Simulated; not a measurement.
Program: an electronic-structure code.

input.yaml

```yaml
accuracy: low
crystal:
  lattice:
    - [7.398, 0.0, 0.0]
    - [-3.699, 6.406856, 0.0]
    - [0.0, 0.0, 12.0]
  atoms:
    - { symbol: C, position: [-0.00942247, -0.00198165, 0.09196753] }
    - { symbol: C, position: [0.21849353, 0.12760328, 0.10097957] }
    - { symbol: C, position: [-0.00638799, 0.33342497, 0.0821116] }
    - { symbol: C, position: [0.2146661, 0.43963924, 0.06822685] }
    - { symbol: C, position: [-0.00546773, 0.66776603, 0.09747293] }
    - { symbol: C, position: [0.22466098, 0.77170253, 0.10186104] }
    - { symbol: C, position: [0.33648319, -0.00035381, 0.12017665] }
    - { symbol: C, position: [0.55030525, 0.1028527, 0.07587037] }
    - { symbol: C, position: [0.33168024, 0.33753529, 0.06931099] }
    - { symbol: C, position: [0.55517551, 0.44698502, 0.06978508] }
    - { symbol: C, position: [0.33716608, 0.66839599, 0.0772023] }
    - { symbol: C, position: [0.55739699, 0.7723399, 0.07503569] }
    - { symbol: C, position: [0.66857547, 7.826e-05, 0.07230757] }
    - { symbol: C, position: [0.88597091, 0.11192515, 0.08057507] }
    - { symbol: C, position: [0.65843851, 0.32132935, 0.07753918] }
    - { symbol: C, position: [0.88038764, 0.44099025, 0.08992269] }
    - { symbol: C, position: [0.66968263, 0.66278141, 0.06699524] }
    - { symbol: C, position: [0.88579462, 0.77941831, 0.08655915] }
    - { symbol: C, position: [0.33029383, 0.15336092, 0.20359993], spin: 1.0 }
magnetization:
  spin_polarized: true
basis:
  ecutwfc: 420.0
kpoints:
  mp_grid: { grid: [2, 2, 1] }
hamiltonian:
  xc: lda
  pseudopotentials: { kind: paw, paw: { folder: soft_1 } }
scf:
  occupations: { method: fermi_dirac, width: 0.05 }
  lower_state_search: "off"
  max_iter: 95
md:
  timestep: 1
  n_steps: 25
  ensemble: nvt_nose_hoover
  temperature: 100000.0
  initial_velocities: maxwell_boltzmann
  seed: 197462
  nose_hoover: { tau: 100.0, chain_length: 1 }
```

Command:

```bash
$ dft run input.yaml --threads 1 --pin off --max-ram 3072MiB --backend cpu --events-out ev --progress --plain --runs-dir out
```

Question: What happens when this is run, and what is wrong with the input?

Answer: The starting temperature is far beyond what bonds survive. The program accepted the input, but its numbers aren't properties of this system. The calculation hadn't finished when its time ran out.

```
WARN: the starting moments were not kept: the SCF closed with an absolute magnetisation of 1.3e-5 μB, where they sum to 1 μB in size (1 site). That is at most 0.1 of that sum. Measured as dr2_m measures the in/out step, that magnetisation stands 1.5e-11 eV from none, at or under the dr2_threshold …
md step     0: t =     0.00 fs  T = 100000.0 K  F+E_penalty+E_count = -4607.95209659 eV  E_kin = 232.667998 eV  conserved = -4375.28409852 eV  (24 SCF iters)
md step     1: t =     1.00 fs  T = 96986.3 K  F+E_penalty+E_count = -4600.84831973 eV  E_kin = 225.656172 eV  conserved = -4375.19231766 eV  (18 SCF iters)
md step     2: t =     2.00 fs  T = 88987.2 K  F+E_penalty+E_count = -4581.40443832 eV  E_kin = 207.044830 eV  conserved = -4374.36148280 eV  (20 SCF iters)
md step     3: t =     3.00 fs  T = 80897.2 K  F+E_penalty+E_count = -4561.42739956 eV  E_kin = 188.221786 eV  conserved = -4373.21336085 eV  (15 SCF iters)
md step     4: t =     4.00 fs  T = 78006.5 K  F+E_penalty+E_count = -4555.29972322 eV  E_kin = 181.496082 eV  conserved = -4373.82373569 eV  (19 SCF iters)
md step     5: t =     5.00 fs  T = 78515.2 K  F+E_penalty+E_count = -4557.02755057 eV  E_kin = 182.679727 eV  conserved = -4374.38797616 eV  (21 SCF iters)
md step     6: t =     6.00 fs  T = 78456.6 K  F+E_penalty+E_count = -4556.69240309 eV  E_kin = 182.543472 eV  conserved = -4374.21706413 eV  (15 SCF iters)
md step     7: t =     7.00 fs  T = 77475.1 K  F+E_penalty+E_count = -4554.24582114 eV  E_kin = 180.259720 eV  conserved = -4374.08987548 eV  (33 SCF iters)
md step     8: t =     8.00 fs  T = 76063.0 K  F+E_penalty+E_count = -4550.92357504 eV  E_kin = 176.974304 eV  conserved = -4374.09619893 eV  (18 SCF iters)
md step     9: t =     9.00 fs  T = 74369.1 K  F+E_penalty+E_count = -4546.88456330 eV  E_kin = 173.033082 eV  conserved = -4374.04907519 eV  (15 SCF iters)
Error: SIGTERM received: cancelled by the caller after 5 completed SCF iterations
```

Run time: the LDA dynamics run behind this (19 atoms in its input) was stopped at its time limit after 4 min of wall time on one thread of Arm Neoverse V2, with a peak memory of 0.78 GiB. The host was shared with other jobs. The program was a development build.
